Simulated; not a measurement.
Reactions of C$_{2}$H$_{4}$F$_{2}$OSi, SMILES `O=CC(F)(F)[SiH3]`.

Gas-phase electronic energies from the program, PBE0-D4/def2-TZVP geometries. CCSD(T)/CBS adds triple-zeta CCSD(T) − MP2 to the extrapolated MP2 energy (def2 sets, frozen cores). This one scheme is used for every species, atoms too. DFT in def2-TZVPP. Open shells (•) are unrestricted, without spin–orbit coupling. Spin–orbit coupling would lower the free atoms: a little for C, F, O, Si. For Ge outer-core shells are correlated without core-valence functions, so the limit isn't a true one: a few kJ/mol of doubt a bond, and 10 to 20 or more in all where bonds break to atoms. Scalar relativity is left out up to krypton. Each species was taken in one conformer, which may not be the lowest.

| reaction | B2PLYP (eV) | CCSD/CBS(def2) (eV) | r2SCAN-D4 (eV) | PBE-D4 (eV) |
| --- | --- | --- | --- | --- |
| `O=CC(F)(F)[SiH3]` + CH₄ → `CC(F)(F)C=O` + SiH₄ | -0.18 | -0.21 | -0.15 | -0.10 |
| `O=CC(F)(F)[SiH3]` → 2 C• + 2 F• + 4 H• + O• + Si• | 38.39 | 38.06 | 39.03 | 40.12 |
| `O=CC(F)(F)[SiH3]` + HCl → `O=CC(F)(F)Cl` + SiH₄ | 0.26 | 0.34 | 0.22 | 0.23 |
| `O=CC(F)(F)[SiH3]` + `O[SiH3]` → `O=CO[SiH3]` + `FC(F)[SiH3]` | -0.57 | -0.48 | -0.57 | -0.58 |
| `O=CC(F)(F)[SiH3]` + `[OH][GeH3]` → `O=C[O][GeH3]` + `FC(F)[SiH3]` | -0.78 | -0.69 | -0.79 | -0.79 |
| `O=CC(F)(F)[SiH3]` + HCl → `FC(F)([SiH3])Cl` + `C=O` | 0.30 | 0.34 | 0.29 | 0.26 |
| `O=CC(F)(F)[SiH3]` → `F[C@@H]1C[Si@@H](F)O1` | -3.78 | -3.96 | -3.81 | -3.58 |
| `O=CC(F)(F)[SiH3]` → `F[C@@H]1CO[Si@H]1F` | -3.09 | -3.26 | -3.07 | -2.91 |
| `O=CC(F)(F)[SiH3]` + H–F → `FC(F)(F)[SiH3]` + `C=O` | -0.01 | 0.08 | -0.02 | 0.04 |

Q: Give the CCSD(T)/CBS values in the same order. (Estimate.)

A: the program gave: -0.19, 38.82, 0.31, -0.49, -0.70, 0.32, -3.92, -3.22, 0.11 eV.

Largest T1 diagnostic: 0.016, for `O=CO[SiH3]`.

Wall-clock times of runs on species here (2 to 10 atoms): PBE-D4/def2-TZVPP single point (17 runs), 0.2 to 12 s each; PBE0-D4/def2-TZVPP single point (17 runs), 0.15 to 11 s each; r2SCAN-D4/def2-TZVPP single point (17 runs), 0.5 to 16 s each; PBE0-D4/def2-TZVP relaxation (17 runs), 0.65 s to 2.8 min each; PBE0-D4/def2-TZVP vibrational analysis (12 runs), 1.2 s to 3.4 min each; CCSD(T)/def2-TZVPP single point (17 runs), 0.25 s to 4.2 min each. They ran on 2 to 4 threads of various AMD EPYC, Arm Neoverse and Intel Xeon processors (where recorded). Some hosts were shared, and the program was a development build.
